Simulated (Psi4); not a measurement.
CaCl2 (SMILES [Cl][Ca][Cl]), singlet, at a GFN2-xTB geometry, which is strongly bent. The real gas-phase molecule is linear or nearly so, so the dipole moment here belongs to this bent shape and not to real CaCl2.

The Psi4 input:
```
memory 2 GB

molecule {
0 1
  Ca    0.20833325   -0.77248415   -0.00231624
  Cl    1.27221329    0.83465715   -1.36523888
  Cl   -1.51731124    0.07414773    1.36796387
}

set basis aug-pcseg-1

energy('scf')
print_variables()
```

### Question
What does this run give for the dipole moment, total energy, number of basis functions, nuclear repulsion energy?

### Answer

dipole moment: 7.96 D
total energy: -1595.7776 Eh
number of basis functions: 87
nuclear repulsion energy: 190.8754 Eh
